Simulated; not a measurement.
C4H12Si, singlet: a saddle search.

The input file, in.yaml:

```yaml
crystal:
  periodic: [false, false, false]
  atoms:
    - {symbol: Si, position_ang: [-0.324100, -0.992700, 1.238400]}
    - {symbol: C, position_ang: [0.743400, 0.920100, 1.104700]}
    - {symbol: H, position_ang: [1.042800, -1.503400, 1.516400]}
    - {symbol: H, position_ang: [-1.029700, -2.153000, 1.886700]}
    - {symbol: H, position_ang: [-1.497900, -0.082400, 1.296300]}
    - {symbol: C, position_ang: [-0.328600, -1.308200, -0.681400]}
    - {symbol: C, position_ang: [0.354300, -0.066600, -0.820500]}
    - {symbol: C, position_ang: [-0.356600, 1.071900, -1.465200]}
    - {symbol: H, position_ang: [0.768800, 0.921900, 2.195700]}
    - {symbol: H, position_ang: [0.182800, 1.802400, 0.822700]}
    - {symbol: H, position_ang: [1.778000, 1.020800, 0.794700]}
    - {symbol: H, position_ang: [-1.338800, -1.346900, -1.052200]}
    - {symbol: H, position_ang: [0.226700, -2.203500, -0.898300]}
    - {symbol: H, position_ang: [1.419500, -0.118900, -0.988100]}
    - {symbol: H, position_ang: [0.201600, 2.003300, -1.408200]}
    - {symbol: H, position_ang: [-0.500800, 0.828000, -2.520300]}
    - {symbol: H, position_ang: [-1.341400, 1.207100, -1.021500]}
basis:
  gaussian: {orbitals: def2-SVP}
hamiltonian: {xc: pbe0, dispersion: d4}
saddle:
  max_steps: 4
  mode_guess:
    - [-0.1870, -0.3388, 0.0258]
    - [0.0551, 0.0521, -0.3683]
    - [-0.0898, 0.1194, 0.1616]
    - [-0.1380, -0.2738, -0.0013]
    - [0.1317, -0.0029, 0.1954]
    - [-0.0155, 0.0130, 0.2010]
    - [0.0691, 0.1934, 0.3946]
    - [0.0166, 0.0171, 0.0368]
    - [-0.0925, -0.1907, -0.3661]
    - [0.0608, 0.1174, -0.1023]
    - [0.0921, 0.1145, -0.0868]
    - [0.0593, 0.0593, -0.0229]
    - [0.0040, 0.0818, -0.0455]
    - [0.0000, 0.0185, -0.0272]
    - [-0.0242, 0.0457, -0.0271]
    - [0.0605, -0.0689, 0.0471]
    - [-0.0023, 0.0428, -0.0147]
```

Run by:

```bash
dft run in.yaml --threads 8 --pin off --events-out ev --progress --plain --max-ram 19148MiB
```

What the program printed:

```
Functional definition: PBE0
  name "PBE0"
  cite "Adamo & Barone, J. Chem. Phys. 110, 6158 (1999) doi:10.1063/1.478522"
  cite "Perdew, Burke & Ernzerhof, Phys. Rev. Lett. 77, 3865 (1996) doi:10.1103/PhysRevLett.77.3865"
  parent pbe
  parameter a = 0.25
  parameter kappa = 0.804
  parameter beta = 0.06672455060314922
  exchange = (1 - a)*pbe_x(kappa = kappa, mu = beta*pi^2/3) + a*exact_x
  correlation = pbe_c(beta = beta)
1488 factors; integrals over basis functions are off by at most 4.3e-4 eV
mean field evaluation 1: about -12195.7862 eV, gradient 5.5e1 eV
mean field evaluation 2: about -12193.6652 eV, gradient 6.1e1 eV
mean field evaluation 4: about -12203.3670 eV, gradient 2.9e0 eV
mean field evaluation 8: about -12203.4051 eV, gradient 3.5e-1 eV
mean field evaluation 16: about -12203.4055 eV, gradient 4.1e-5 eV
mean field -12203.40545840 eV, -448.4668788309 hartree, gradient 4.1e-5 eV, S^2 0.000000; 0 other end points of the search recorded, 0 dependent functions left out
the calculation of the forces begins
reference -12203.40548963 eV, -448.4668799786 hartree; 25, 25 occupied and 109, 109 virtual orbitals, 1488 factors
these checks for a lower state are left out or cut short: stability, starts, cluster_reference, orbital_swaps, neighbouring_geometries, increment
1488 factors; integrals over basis functions are off by at most 4.3e-4 eV
mean field -12203.41727675 eV, -448.4673131474 hartree, gradient 1.7e-6 eV, S^2 0.000000; 0 other end points of the search recorded, 0 dependent functions left out
the calculation of the forces begins
reference -12203.41730797 eV, -448.4673142947 hartree; 25, 25 occupied and 109, 109 virtual orbitals, 1488 factors
these checks for a lower state are left out or cut short: stability, starts, cluster_reference, orbital_swaps, neighbouring_geometries, increment
1488 factors; integrals over basis functions are off by at most 4.3e-4 eV
mean field -12203.42102136 eV, -448.4674507592 hartree, gradient 2.1e-6 eV, S^2 0.000000; 0 other end points of the search recorded, 0 dependent functions left out
the calculation of the forces begins
reference -12203.42105257 eV, -448.4674519062 hartree; 25, 25 occupied and 109, 109 virtual orbitals, 1488 factors
saddle step   1: F+E_penalty+E_count = -12203.73217857 eV  max|allowed force component| = 1.041e0 eV/Å  curvature = -6.3329 eV/Å²  mode residual = 1.96e0 eV/Å²  Δτ_max = 0.0000 Å  (1 rotations, 3 force calls, 56 SCF iters)  cluster: 3 rotations left out, max|force component along them| = 7.114e-8 eV/Å
saddle step   2: F+E_penalty+E_count = -12203.70624162 eV  max|allowed force component| = 5.984e-1 eV/Å  curvature = -4.7104 eV/Å²  mode residual = 2.01e0 eV/Å²  Δτ_max = 0.1528 Å  (1 rotations, 3 force calls, 59 SCF iters)  cluster: 3 rotations left out, max|force component along them| = 6.040e-9 eV/Å
saddle step   3: F+E_penalty+E_count = -12203.77725840 eV  max|allowed force component| = 3.824e-1 eV/Å  curvature = -4.8678 eV/Å²  mode residual = 9.55e-1 eV/Å²  Δτ_max = 0.0621 Å  (1 rotations, 3 force calls, 56 SCF iters)  cluster: 3 rotations left out, max|force component along them| = 6.164e-8 eV/Å
saddle step   4: F+E_penalty+E_count = -12203.80050502 eV  max|allowed force component| = 2.763e-1 eV/Å  curvature = -4.8618 eV/Å²  mode residual = 7.73e-1 eV/Å²  Δτ_max = 0.0551 Å  (1 rotations, 3 force calls, 60 SCF iters)  cluster: 3 rotations left out, max|force component along them| = 1.075e-8 eV/Å
Error: the saddle search did not converge after 4 steps: max|allowed force component| = 2.76e-1 eV/Å (threshold 5.0e-2). At the last step the curvature along the mode is -4.862 eV/Å² (extrapolated from the last rotation, not read by a force call), negative, as on the way to a saddle point. To go on, set a larger `saddle.max_steps` (a set value also replaces the default of 250 for a search that goes on from a second negative curvature), or search again from the last step's geometry and mode. Where this run's directory can be resumed (`checkpoint.write`), a resume goes on for up to `saddle.max_steps` more
F+E_penalty+E_count at the last step = -12203.80050502 eV
to start another search from the last step: its geometry and its mode (saddle.mode_guess, Cartesian):
  atoms:
    - { symbol: Si, position_ang: [-0.31521540, -0.98561969, 1.19102646] }
    - { symbol: C, position_ang: [0.74277755, 0.92175837, 1.18000037] }
    - { symbol: H, position_ang: [1.10187751, -1.49583434, 1.39106444] }
    - { symbol: H, position_ang: [-0.98914244, -2.03810463, 2.06941234] }
    - { symbol: H, position_ang: [-1.50410731, -0.03277179, 1.15485059] }
    - { symbol: C, position_ang: [-0.33747201, -1.34069273, -0.72734682] }
    - { symbol: C, position_ang: [0.34844493, -0.09205575, -0.89182658] }
    - { symbol: C, position_ang: [-0.36054046, 1.07257443, -1.48315734] }
    - { symbol: H, position_ang: [0.74277540, 0.88345132, 2.29234912] }
    - { symbol: H, position_ang: [0.16129295, 1.80677762, 0.88589044] }
    - { symbol: H, position_ang: [1.79460707, 0.99916061, 0.86929394] }
    - { symbol: H, position_ang: [-1.37826739, -1.37888685, -1.07361528] }
    - { symbol: H, position_ang: [0.23652176, -2.25784842, -0.90264215] }
    - { symbol: H, position_ang: [1.44072204, -0.12686057, -0.97727752] }
    - { symbol: H, position_ang: [0.20360584, 2.01269883, -1.41148969] }
    - { symbol: H, position_ang: [-0.53600433, 0.85306818, -2.55311920] }
    - { symbol: H, position_ang: [-1.35187571, 1.19908543, -1.01351311] }
  mode_guess:
    - [-0.20526122, -0.37203387, -0.02426803]
    - [0.06179775, 0.07100725, -0.34414017]
    - [-0.08284368, 0.12923732, 0.18073610]
    - [-0.13406372, -0.25635764, 0.00276656]
    - [0.13772029, 0.00977434, 0.21535186]
    - [-0.01905640, 0.00652425, 0.21009908]
    - [0.05164198, 0.17864597, 0.37063524]
    - [0.01550656, 0.01986452, 0.04471314]
    - [-0.10223599, -0.21268049, -0.32470366]
    - [0.04577515, 0.12066955, -0.11232687]
    - [0.10830275, 0.13018506, -0.09714610]
    - [0.05824849, 0.05490872, -0.04030418]
    - [0.01334678, 0.07623232, -0.07135944]
    - [0.01785265, 0.02744643, -0.02182728]
    - [-0.02454425, 0.05012594, -0.02484569]
    - [0.06230832, -0.07497069, 0.05194422]
    - [-0.00449546, 0.04142101, -0.01532480]


[the SCF lines of later steps are left out]
```

The run took 14 s on 8 CPU threads of an Arm Neoverse V1 (shared host), with 0.76 GiB of host memory at its peak.


The run did not converge within its limit. Four steps were allowed, too few from this start.